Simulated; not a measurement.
## adamantane-like cage (HSi)3(2,2,2-trifluoroethylSi)O6 (charge 0, multiplicity 1)

Level of theory: the program with CAM-B3LYP-D3(BJ)/def2-SVP // B3LYP-D3(BJ)/def2-SVP.

| Item | Value |
|---|---|
| HOMO | -10.86 eV |
| dipole moment | 1.88 D |
| LUMO | 1.89 eV |
| HOMO–LUMO gap | 12.75 eV |
| total energy | -54081.86 eV |
| cost | about 60 core-seconds (a rough figure) |

Bonds (Å): Si1–O5 1.672, Si1–O6 1.677, Si1–O7 1.675, Si1–C14 1.856, Si2–O5 1.677, Si2–O9 1.676, Si2–O10 1.677, Si2–H11 1.463, Si3–O6 1.679, Si3–O8 1.676, Si3–O10 1.676, Si3–H12 1.464, Si4–O7 1.678, Si4–O8 1.677, Si4–O9 1.676, Si4–H13 1.464, C14–C15 1.511, C14–H19 1.101, C14–H20 1.101, C15–F16 1.342, C15–F17 1.345, C15–F18 1.347. Bond angles (°): O5–Si1–O6 105.6, O5–Si1–O7 105.8, O5–Si1–C14 114.8, O6–Si1–O7 105.3, O6–Si1–C14 111.2, O7–Si1–C14 113.4, O5–Si2–O9 105.4, O5–Si2–O10 105.2, O5–Si2–H11 113.4, O9–Si2–O10 105.4, O9–Si2–H11 113.4, O10–Si2–H11 113.4, O6–Si3–O8 105.4, O6–Si3–O10 105.4, O6–Si3–H12 113.1, O8–Si3–O10 105.5, O8–Si3–H12 113.3, O10–Si3–H12 113.4, O7–Si4–O8 105.2, O7–Si4–O9 105.4, O7–Si4–H13 113.3, O8–Si4–O9 105.4, O8–Si4–H13 113.3, O9–Si4–H13 113.4, Si1–O5–Si2 117.1, Si1–O6–Si3 116.8, Si1–O7–Si4 117.0, Si3–O8–Si4 117.1, Si2–O9–Si4 117.3, Si2–O10–Si3 117.2, Si1–C14–C15 115.7, Si1–C14–H19 107.5, Si1–C14–H20 108.8, C15–C14–H19 108.4, C15–C14–H20 108.6, H19–C14–H20 107.6, C14–C15–F16 111.7, C14–C15–F17 111.4, C14–C15–F18 111.4, F16–C15–F17 107.3, F16–C15–F18 107.6, F17–C15–F18 107.2.
Charge 0, spin multiplicity 1.
